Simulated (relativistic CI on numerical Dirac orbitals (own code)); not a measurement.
**Level scheme of Ac70+**

These numbers are calculated, not measured: Dirac-Coulomb-Breit CI, separate exchange-only KLI orbitals for each configuration, model QED, unscaled Slater integrals (own radial code, finite nucleus).

CI space (outside the closed core [Ne]): 3s²3p⁶3d, 3s²3p⁵3d², 3s3p⁶3d², 3s²3p⁶4s, 3s²3p⁶4p, 3s²3p⁶4d, 3s²3p⁵3d4s, 3s²3p⁶4f, 3s²3p⁵3d4p, 3p⁶3d³, 3p⁵3d⁴, 3p⁵3d³4s. Double excitations out of closed p, d and f shells are left out; levels of such configurations are missing from the list, as are those of other unlisted configurations, and high levels can miss mixing partners. These lack a partner that the ground configuration has and come out too high: 3s²3p⁵3d4p.

The lowest level is 3s²3p⁶3d ²D3/2, with 100 % of that term; Hund's rules for 3s²3p⁶3d give ²D with J = 3/2, in agreement.

```csv
No.,Configuration,Term,J,E (Ry),%,Landé g,jj configuration (%)
1,3s²3p⁶3d,²D,3/2,0.0000,100,0.780,3d3/2 (100)
2,3s²3p⁶3d,²D,5/2,13.4385,100,1.182,3d5/2 (100)
3,3p⁵3d²(3F),⁴D°,3/2,23.7787,35,0.929,3p3/2^3 3d3/2^2 (100)
4,3p⁵3d²(3F),⁴D°,1/2,24.1505,78,0.166,3p3/2^3 3d3/2^2 (97)
5,3p⁵3d²(3F),⁴F°,5/2,24.4433,32,0.989,3p3/2^3 3d3/2^2 (99)
6,3p⁵3d²(3F),²G°,7/2,24.5793,36,1.005,3p3/2^3 3d3/2^2 (100)
7,3p⁵3d²(1S),²P°,3/2,26.9116,35,1.307,3p3/2^3 3d3/2^2 (99)
8,3p⁵3d²(3F),⁴D°,5/2,36.6234,49,1.234,3p3/2^3 3d3/2 3d5/2 (100)
9,3p⁵3d²(3F),⁴G°,9/2,36.9739,69,1.155,3p3/2^3 3d3/2 3d5/2 (100)
10,3p⁵3d²(3F),⁴F°,7/2,37.3413,49,1.217,3p3/2^3 3d3/2 3d5/2 (99)
11,3p⁵3d²(3F),⁴D°,3/2,37.7558,49,1.086,3p3/2^3 3d3/2 3d5/2 (99)
12,3p⁵3d²(3P),⁴P°,5/2,37.8998,41,1.214,3p3/2^3 3d3/2 3d5/2 (99)
13,3p⁵3d²(1G),²H°,11/2,37.9786,74,1.118,3p3/2^3 3d3/2 3d5/2 (100)
14,3p⁵3d²(3F),²G°,7/2,38.1434,42,1.084,3p3/2^3 3d3/2 3d5/2 (100)
15,3p⁵3d²(3P),²S°,1/2,38.8263,35,1.611,3p3/2^3 3d3/2 3d5/2 (100)
16,3p⁵3d²(1G),²F°,7/2,39.2136,36,1.108,3p3/2^3 3d3/2 3d5/2 (99)
17,3p⁵3d²(3P),⁴D°,5/2,39.3846,49,1.243,3p3/2^3 3d3/2 3d5/2 (100)
18,3p⁵3d²(1G),²G°,9/2,39.6538,64,1.085,3p3/2^3 3d3/2 3d5/2 (100)
19,3p⁵3d²(3P),⁴S°,3/2,39.7498,37,1.450,3p3/2^3 3d3/2 3d5/2 (99)
20,3p⁵3d²(3F),²D°,3/2,41.4933,46,0.865,3p3/2^3 3d3/2 3d5/2 (99)
21,3p⁵3d²(1G),²F°,5/2,42.0631,81,0.874,3p3/2^3 3d3/2 3d5/2 (99)
22,3p⁵3d²(3P),²P°,1/2,42.6224,74,0.621,3p3/2^3 3d3/2 3d5/2 (97)
23,3p⁵3d²(3F),⁴G°,11/2,50.3405,74,1.207,3p3/2^3 3d5/2^2 (100)
24,3p⁵3d²(1D),²D°,5/2,51.1487,53,1.197,3p3/2^3 3d5/2^2 (100)
25,3p⁵3d²(3F),⁴F°,9/2,51.3534,51,1.191,3p3/2^3 3d5/2^2 (99)
26,3p⁵3d²(1D),²F°,7/2,51.7107,51,1.224,3p3/2^3 3d5/2^2 (100)
27,3p⁵3d²(1D),²P°,1/2,52.4162,59,1.098,3p3/2^3 3d5/2^2 (100)
28,3p⁵3d²(3F),²F°,7/2,53.7791,46,1.163,3p3/2^3 3d5/2^2 (98)
29,3p⁵3d²(1S),²P°,3/2,54.6535,51,1.263,3p3/2^3 3d5/2^2 (100)
30,3p⁵3d²(3F),²D°,5/2,55.6154,57,1.158,3p3/2^3 3d5/2^2 (98)
```

Energies count from the lowest computed level; ° marks odd parity. Percentages are summed over parent terms; the parents shown are those of the largest component, closed shells are left out there. Filled j subshells are mostly left out of the jj labels.

The mean weight of the leading LS term, summed over parents, in these 30 levels is 55 %, and that of the leading jj configuration (from the same eigenvectors) 99 %, so jj coupling describes them better and the LS labels are nominal.

At this charge energies of transitions that change n are usually good to better than 1 %, and those within a shell (Δn = 0) to a few per cent.

LS names give the leading component of a level, which can be under half, so a name can repeat, a term be missing and a line seem to break the LS rules.

Time and hardware: the calculation behind this needed 0.81 s on one thread of Arm Neoverse N1. The host was shared, so the time is rough.
